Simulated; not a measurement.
Values are calculated unless marked as measured or tabulated.
Th LXV, 26 electrons, occupied as [Ar] 3d8.

Level of theory: Dirac Kohn-Sham, exchange-only PBE, spin-unpolarised, spherical densities, finite nucleus; open shells fill j = l - 1/2 first; Fermi nuclear charge, rms radius 5.7848 fm (a radial shooting solver on a logarithmic mesh with Libxc functionals).

Energy parts (hartree):
part                   energy
total             -22653.3037
kinetic            28031.2950
electron-nucleus  -53592.9387
Hartree             3202.2340
exchange            -293.8940

Orbitals (lengths in bohr, moments of r in powers of bohr; r(90%) holds 90 % of the orbital's charge):
1s1/2: occ. 2; eigenvalue (hartree) -4189.500; r(90%) 0.0261
2s1/2: occ. 2; eigenvalue (hartree) -901.9336; r(90%) 0.0920
2p1/2: occ. 2; eigenvalue (hartree) -876.4890; r(90%) 0.0798
2p3/2: occ. 4; eigenvalue (hartree) -749.3511; r(90%) 0.0928
3s1/2: occ. 2; eigenvalue (hartree) -330.8981; r(90%) 0.217
3p1/2: occ. 2; eigenvalue (hartree) -319.8993; r(90%) 0.209
3p3/2: occ. 4; eigenvalue (hartree) -288.7065; r(90%) 0.230
3d3/2: occ. 4; eigenvalue (hartree) -272.0412; r(90%) 0.205
3d5/2: occ. 4; eigenvalue (hartree) -265.4420; r(90%) 0.210

The highest occupied level is 3d5/2 at -7223.0 eV. The density falls to 0.001 e/bohr^3 at r = 0.51 bohr.

Run time: the calculation behind this took 0.06 s of wall time on one thread (processor not recorded).
